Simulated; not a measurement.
`[F][In]([SH])[O][SiH3]` + HBr → `[F][In]([SH])[Br]` + `O[SiH3]` at 500 K and 1 bar (ligand exchange at the In–O bond).

Calculated with an electronic-structure code (gas phase, PBE0-D4/def2-TZVP geometries, no zero-point term in ΔE). CCSD(T)/CBS is the MP2 limit (def2-TZVPP, def2-QZVPP) plus CCSD(T) − MP2 in def2-TZVPP, frozen cores. def2 core potentials past Kr. For Br, In outer-core shells are correlated without core-valence functions, which leaves a few kJ/mol of doubt a bond. Scalar relativity is left out up to krypton. Each species was taken in one conformer, which may not be the lowest.

| species | CCSD(T)/CBS energy (Eh) | H − E (kJ/mol) | S (J/(mol·K)) |
| --- | --- | --- | --- |
| `[F][In]([SH])[O][SiH3]` | -1054.15995 | 159.4 | 492.2 |
| HBr | -2573.91920 | 30.5 | 213.7 |
| `[F][In]([SH])[Br]` | -3261.42177 | 69.2 | 414.0 |
| `O[SiH3]` | -366.69042 | 127.4 | 292.9 |

H − E and S are ideal-gas, rigid-rotor, harmonic terms from PBE0-D4/def2-TZVP, for one conformer and one mirror image of each species. 1 Eh = 2625.50 kJ/mol, R = 8.31446 J/(mol·K).

Q: By hand: ΔE, ΔH, ΔS and ΔG.

A: ΔE = (-3261.42177) + (-366.69042) − (-1054.15995) − (-2573.91920) = -0.03304 Eh = -86.7 kJ/mol. Δ(H − E) = 69.2 + 127.4 − 159.4 − 30.5 = 6.7, so ΔH = -80.0 kJ/mol. ΔS = 414.0 + 292.9 − 492.2 − 213.7 = 1.0 J/(mol·K). ΔG = -80.0 − 500 × (1.0)/1000 = -80.5 kJ/mol.

Q: By hand: the equilibrium constant, and the temperature at which ΔG would vanish if ΔH and ΔS stayed fixed.

A: log₁₀ K = −ΔG/(RT ln 10) = 8.4. ΔH and −TΔS have one sign here, so there is no such temperature.

The number of gas molecules stays the same, so ΔS is small and ΔH decides. A doubt of 5 kJ/mol in ΔE shifts log₁₀ K by 0.5 here. Other conformers and mirror images would add mixing entropy, several J/(mol·K) or more a flexible species. Modes under 60 cm⁻¹, often nearly free rotors, make the harmonic entropy too high. These are equilibria of isolated gas molecules and say nothing of rates. Largest T1 diagnostic: 0.015 (customary marks: 0.02 for closed shells, 0.045 for open ones).

ΔS is within the doubt of such terms, so its sign, and with it that verdict, could turn.

Wall times of runs on species here (2 to 9 atoms): PBE0-D4/def2-TZVPP single point (4 runs), 0.5 to 6.5 s each on 2 to 4 threads; CCSD(T)/def2-QZVPP single point, 6.5 s on 2 threads; MP2/def2-QZVPP single point (3 runs), 4.3 to 34 s each on 2 to 4 threads; PBE0-D4/def2-TZVP relaxation (4 runs), 2.5 to 94 s each on 2 to 4 threads; CCSD(T)/def2-TZVPP single point (4 runs), 0.89 s to 7.3 min each on 2 to 4 threads; PBE0-D4/def2-TZVP vibrational analysis (4 runs), 3.5 s to 4.4 min each on 2 to 4 threads. They ran on AMD EPYC 7R13 or Arm Neoverse N1 (where recorded). Some hosts were shared, so the times are rough. The program was a development build.
